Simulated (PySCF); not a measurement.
# Spin-orbit coupling and the fourth ionisation energy along group 16

Two-component X2C-1e calculated with PySCF 2.14: MP2 on generalised Hartree-Fock spinors (GMP2), with spin-orbit coupling off and on (screened by Boettger's factors); no Breit or QED terms. Values in eV; the references (NIST) lie between the lowest levels. Elements whose determinants are no pure J levels are left out.

| element | configurations | spin-free | with spin-orbit | shift | reference |
| --- | --- | --- | --- | --- | --- |
| O (x2c-TZVPPall-2c, 1s2 frozen) | [He] 2s2 2p1 → [He] 2s2 | 77.429 | 77.460 | 0.031 | 77.413 |
| S (x2c-TZVPPall-2c, [Ne] frozen) | [Ne] 3s2 3p1 → [Ne] 3s2 | 46.957 | 47.033 | 0.076 | 47.222 ± 0.012 (s) |
| Se (x2c-TZVPPall-2c, [Ne] frozen) | [Ar] 3d10 4s2 4p1 → [Ar] 3d10 4s2 | 42.348 | 42.717 | 0.369 | 42.947 |
| Te (x2c-TZVPPall-2c, [Ar] 3d10 frozen) | [Kr] 4d10 5s2 5p1 → [Kr] 4d10 5s2 | 36.562 | 37.371 | 0.810 | 37.416 |
| Po (x2c-TZVPPall-2c, [Kr] 4d10 4f14 frozen) | [Xe] 4f14 5d10 6s2 6p1 → [Xe] 4f14 5d10 6s2 | 34.670 | 37.184 | 2.514 | 36 ± 1.7 (t) |

The largest shift is at Po, 2.514 eV, where spin-orbit coupling lowers the species with more electrons by more than the one with fewer (starting occupations 6p1/2^1 and closed).

What remains against the references is mostly the basis and correlation beyond MP2. References marked (s) are semi-empirical, (t) theoretical.
